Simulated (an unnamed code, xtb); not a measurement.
One start relaxed at several levels (xtb for GFN2-xTB, else the unnamed code in def2-TZVP; correlated levels with the program's default frozen cores; the unnamed code runs restricted): C2H7FSi (intended: SMILES C[SiH](C)F), every atom displaced at random, sigma 0.10 A.

```xyz
11

C      0.4087    -0.9579     1.0745
Si    -0.7467    -0.1680    -0.0009
C      0.0169     1.1137    -1.0841
F     -1.7009     0.8496     1.1891
H      1.4056    -0.4821     1.6598
H      1.1051    -1.7112     0.3152
H     -0.0460    -1.8004     1.6596
H     -1.4842    -0.8472    -0.5179
H      1.0786     1.8181    -0.5639
H     -0.7203     1.6622    -1.7590
H      0.6834     0.5232    -1.9725
```
Charge 0, spin multiplicity 1.

MP2 started from a stationary point reached with PBE0/def2-TZVP. Bonds are judged by distance (1.2 times the sum of covalent radii, 1.32 for bridging hydrogen, 1.5 where pieces are held stiffly; atoms across a flat four-ring of two O, N, S or halogen bridges, and doubly bridged s-block atoms, are not joined).

| level | first stationary point | lowering from it (kcal/mol) | final structure | point group | C–Si bonds (Å) | F–Si bonds (Å) | C–H bonds (Å) | lowest mode (cm⁻¹) | rough cost (core-s, shared machine) |
|---|---|---|---|---|---|---|---|---|---|
| GFN2-xTB | minimum | 0.0 | same bonds | Cs | 1.893 | 1.621 | 1.086 to 1.087 | 92 | - |
| PBE | minimum | 0.0 | same bonds | Cs | 1.869 | 1.629 | 1.099 to 1.101 | 138 | 200 |
| PBE0 | minimum | 0.0 | same bonds | Cs | 1.857 | 1.609 | 1.092 to 1.094 | 142 | 400 |
| MP2 | minimum | 0.0 | same bonds | Cs | 1.859 | 1.611 | 1.091 to 1.093 | 147 | 1000 (from a pre-relaxed start) |
